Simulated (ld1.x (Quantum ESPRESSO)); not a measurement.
americium (Am): excitation energies, all-electron against TM

| Item | Value |
| --- | --- |
| Element | Am (Z = 95) |
| Generator | ld1.x (Quantum ESPRESSO) 7.5 |
| Type | norm-conserving Troullier–Martins (Kleinman–Bylander form) |
| Functional | PBE |
| Relativity | scalar-relativistic |
| Frozen core | [Xe] 4f14 5d10 5f7 |
| Valence charge | 10 |
| Reference configuration | 6s2 6p6 6d0 7s1.75 7p0 (charge +0.25) |
| Partial waves | 6p (bound): rc 2.30 bohr; 6d (bound, empty): rc 3.05 bohr; 6s (bound): rc 1.35 bohr |
| Local potential | the s channel |
| Core correction | Bessel-smoothed model core inside 0.65 bohr |

Occupied shells without a wave of their own: 7s. They enter only through the test configuration that unscreens the potential, and ld1.x also counts them in the model core charge.

Energies are relative to the spin-unpolarised reference configuration 6s2 6p6 6d0 7s1.75 7p0; without spin polarisation the order of configurations can differ from experiment.

ld1.x takes every shell without a wave as core, so the model core holds the 7s electrons as well and exchange and correlation see them twice. This cancels in the reference configuration, but the file is broken for other ones, and its errors say nothing about a proper core correction.

```json
{"valence configuration": "6s2 6p6 6d0 7s2 7p0", "charge": "0", "ΔE all-electron (eV)": "-1.120", "error AE − PS (meV)": "+6.9"}
{"valence configuration": "6s2 6p6 6d0 7s1 7p0", "charge": "+1", "ΔE all-electron (eV)": "5.272", "error AE − PS (meV)": "-148"}
{"valence configuration": "6s2 6p6 6d0 7s0 7p0", "charge": "+2", "ΔE all-electron (eV)": "17.148", "error AE − PS (meV)": "-678"}
{"valence configuration": "6s2 6p6 6d0.5 7s1.5 7p0", "charge": "0", "ΔE all-electron (eV)": "0.236", "error AE − PS (meV)": "-24"}
{"valence configuration": "6s2 6p6 6d0 7s0 7p2", "charge": "0", "ΔE all-electron (eV)": "5.245", "error AE − PS (meV)": "-256"}
{"valence configuration": "6s2 6p6 6d1 7s0 7p0", "charge": "+1", "ΔE all-electron (eV)": "7.652", "error AE − PS (meV)": "-249"}
{"valence configuration": "6s2 6p5 6d0 7s2 7p0", "charge": "+1", "ΔE all-electron (eV)": "26.356", "error AE − PS (meV)": "-521"}
```

The run behind this took 2 s on one thread (processor not recorded).
